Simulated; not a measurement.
Reactions of C$_{2}$H$_{5}$AlCl$_{2}$O, SMILES `CC[O][Al]([Cl])[Cl]`.

Computed with an electronic-structure code on PBE0-D4/def2-TZVP structures; ΔE is electronic, products minus reactants. CCSD(T)/CBS is the MP2 limit (def2-TZVPP, def2-QZVPP) plus CCSD(T) − MP2 in def2-TZVPP, frozen cores. This one scheme is used for every species. DFT in def2-TZVPP. B3LYP here is the variant with VWN-RPA as its local correlation; programs differ in this. Elements past krypton have def2 core potentials. For I, Se outer-core shells are correlated without core-valence functions, which leaves a few kJ/mol of doubt a bond. Scalar relativity is left out up to krypton. One conformer a species, not always the lowest.

```
                                                                                    reaction  B3LYP-D4 (kcal/mol)  B2PLYP (kcal/mol)
`CC[O][Al]([Cl])[Cl]` + `[NH2][Al]([Cl])[Cl]` → `C[NH][Al]([Cl])[Cl]` + `C[O][Al]([Cl])[Cl]`                 12.5               13.0
                       `CC[O][Al]([Cl])[Cl]` + `CS[Si]S` → `CS[Si]SC` + `C[O][Al]([Cl])[Cl]`                 10.9               12.3
                          `CC[O][Al]([Cl])[Cl]` + `CCCCC` → `CCCCCCC` + `[OH][Al]([Cl])[Cl]`                 -8.5               -9.4
                          `CC[O][Al]([Cl])[Cl]` + `C[SeH]` → `C[Se][Al]([Cl])[Cl]` + ethanol                  5.2                5.6
               `CC[O][Al]([Cl])[Cl]` + ethylmethylamine → `CC[N](C)[Al]([Cl])[Cl]` + ethanol                 10.4               11.4
                              `CC[O][Al]([Cl])[Cl]` + `C=N` → `C=NCC` + `[OH][Al]([Cl])[Cl]`                 -7.9               -8.8
                                  `CC[O][Al]([Cl])[Cl]` + HI → `[Cl][Al]([Cl])[I]` + ethanol                 -0.9               -1.5
```

(1) Give the CCSD(T)/CBS values in the same order. (Best estimate.)

Largest T1 diagnostic: 0.015, for `CS[Si]SC`.

Answers

(1) The calculation gave: 13.7, 11.8, -11.3, 3.6, 9.8, -9.1, -3.4 kcal/mol.

Wall times of runs on species here (2 to 23 atoms): PBE0-D4/def2-TZVPP single point (18 runs), 0.35 to 8.5 s each on 2 to 4 threads, plus one NVIDIA H100 GPU for 3 of the runs; PBE0-D4/def2-TZVP vibrational analysis (13 runs), 3.6 s to 3.1 min each on 2 to 4 threads. They ran on various AMD EPYC, Arm Neoverse and Intel Xeon processors (where recorded). Some hosts and some GPUs were shared, and the program was a development build.
